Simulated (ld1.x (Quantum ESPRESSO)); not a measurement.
# Building the ultrasoft potential for magnesium (Mg) (LDA (PZ), scalar-relativistic).

ld1.x (Quantum ESPRESSO) 7.5 input, shortened:

```
&input
   title='Mg', zed=12., rel=1, dft='PZ', iswitch=3,
   config='[Ne] 3s1 3p1 3d-2'
 /
 &inputp
   pseudotype=3, tm=.true., lloc=-1, rcloc=2.10,
   nlcc=.false.,
   which_augfun='PSQ', rmatch_augfun=1.00
 /
5
3S  1  0   1.00   0.00  2.10  2.45  0.0
3S  1  0   0.00   1.50  2.10  2.45  0.0
2P  2  1   6.00   0.00  1.30  1.40  0.0
3P  3  1   1.00   0.00  1.30  1.40  0.0
3D  3  2  -2.00   0.40  2.25  2.40  0.0
 &test
   configts(1)='2p6 3s1 3p1'
 /
```

All-electron outer shells of the reference configuration (LDA (PZ), scalar-relativistic, ld1.x):

```json
{"shell": "1s", "level (eV)": "-1255.52", "outermost node (bohr)": "–", "outermost maximum (bohr)": "0.09"}
{"shell": "2s", "level (eV)": "-81.35", "outermost node (bohr)": "0.18", "outermost maximum (bohr)": "0.55"}
{"shell": "2p", "level (eV)": "-48.76", "outermost node (bohr)": "–", "outermost maximum (bohr)": "0.48"}
{"shell": "3s", "level (eV)": "-5.77", "outermost node (bohr)": "0.90", "outermost maximum (bohr)": "2.44"}
{"shell": "3p", "level (eV)": "-2.13", "outermost node (bohr)": "0.95", "outermost maximum (bohr)": "3.33"}
```

What the tests gave:

```json
{
 "Cutoffs needed": "55 Ry and 80 Ry (the cutoffs (Ry, on a coarse ladder) from which the occupation-weighted sum of valence levels, in a spherical-Bessel basis at the reference potential, stays within 10 and 1 mRy of its value at 400 Ry)",
 "Ghost test": "no extra level below or beside the all-electron valence levels (s, p, d, f tested) (spherical-Bessel basis up to 400 Ry, 20 bohr box)",
 "Configuration tests": "test run stopped at test 1 of 9 (negative rho)",
 "Lowest eigenvalue of the overlap operator": "0.12 (p channel)",
 "Density cutoff estimated by the generator": "359 Ry"
}
```

Generation and tests took about 0.72 s on one core of a shared server CPU.
